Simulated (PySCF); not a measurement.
PySCF input (CCSD(T)/cc-pVDZ):

```python
from pyscf import gto, scf, mp, cc as ccmod

mol = gto.M(
    atom='''
    S    -0.79407653   -0.02069915    0.61353267
    S     0.79407653    0.02069915   -0.61353267
    H    -1.69423360    0.00448942   -0.39988276
    H     1.69423360   -0.00448942    0.39988276
    ''',
    basis='cc-pvdz',
    charge=1,
    spin=1,
    verbose=4,
)

mf = scf.UHF(mol)
mf.conv_tol = 1e-10
mf.max_cycle = 100
mf.kernel()
mo, _, stable, _ = mf.stability(return_status=True)
if not stable:
    mf.kernel(mf.make_rdm1(mo, mf.mo_occ))
mp2 = mp.MP2(mf, frozen=10).run()
cc = ccmod.CCSD(mf, frozen=10)
cc.max_cycle = 100
cc.kernel()
et = cc.ccsd_t()
print(f'E(CCSD(T)) = {cc.e_tot + et:.9f}')
```

End of the output:

```
Extra cycle  E= -795.915907187559  delta_E= -1.82e-12  |g|= 5.95e-07  |ddm|= 1.28e-06
converged SCF energy = -795.915907187559  <S^2> = 0.76833158  2S+1 = 2.0182483
uhf_internal: lowest eigs of H = [0.07397583 0.16962559 0.34276714]
<class 'pyscf.scf.uhf.UHF'> wavefunction is stable in the internal stability analysis

******** <class 'pyscf.mp.ump2.UMP2'> ********
nocc = (np.int64(7), np.int64(6)), nmo = (36, 36)
frozen orbitals 10
E(UMP2) = -796.173089971809  E_corr = -0.257182784249726
E(SCS-UMP2) = -796.170414661745  E_corr = -0.254507474185734
E_corr(same-spin) = -0.0624367695160813
E_corr(oppo-spin) = -0.194746014733645

******** <class 'pyscf.cc.uccsd.UCCSD'> ********
CC2 = 0
CCSD nocc = (np.int64(7), np.int64(6)), nmo = (36, 36)
frozen orbitals 10
max_cycle = 100
direct = 0
conv_tol = 1e-07
conv_tol_normt = 1e-06
diis_space = 6
diis_start_cycle = 0
diis_start_energy_diff = 1e+09
Init t2, MP2 energy = -0.257182786447121
Init E_corr(UCCSD) = -0.257182786447488
cycle = 1  E_corr(UCCSD) = -0.279730830671086  dE = -0.0225480442  norm(t1,t2) = 0.0681244
cycle = 2  E_corr(UCCSD) = -0.287385317358252  dE = -0.00765448669  norm(t1,t2) = 0.0225793
cycle = 3  E_corr(UCCSD) = -0.290320002410919  dE = -0.00293468505  norm(t1,t2) = 0.00969307
cycle = 4  E_corr(UCCSD) = -0.290700742150087  dE = -0.000380739739  norm(t1,t2) = 0.00212493
cycle = 5  E_corr(UCCSD) = -0.290614508077908  dE = 8.62340722e-05  norm(t1,t2) = 0.000887436
cycle = 6  E_corr(UCCSD) = -0.290614318938041  dE = 1.89139867e-07  norm(t1,t2) = 0.000214274
cycle = 7  E_corr(UCCSD) = -0.290618467975608  dE = -4.14903757e-06  norm(t1,t2) = 6.78716e-05
cycle = 8  E_corr(UCCSD) = -0.290617858487078  dE = 6.0948853e-07  norm(t1,t2) = 1.89083e-05
cycle = 9  E_corr(UCCSD) = -0.290617605716727  dE = 2.52770351e-07  norm(t1,t2) = 7.41271e-06
cycle = 10  E_corr(UCCSD) = -0.290617536840931  dE = 6.88757959e-08  norm(t1,t2) = 1.9649e-06
cycle = 11  E_corr(UCCSD) = -0.290617502192887  dE = 3.46480441e-08  norm(t1,t2) = 6.86987e-07
UCCSD converged
E(UCCSD) = -796.2065246897516  E_corr = -0.2906175021928871
UCCSD(T) correction = -0.00979848299004456
E(CCSD(T)) = -796.216323173
```
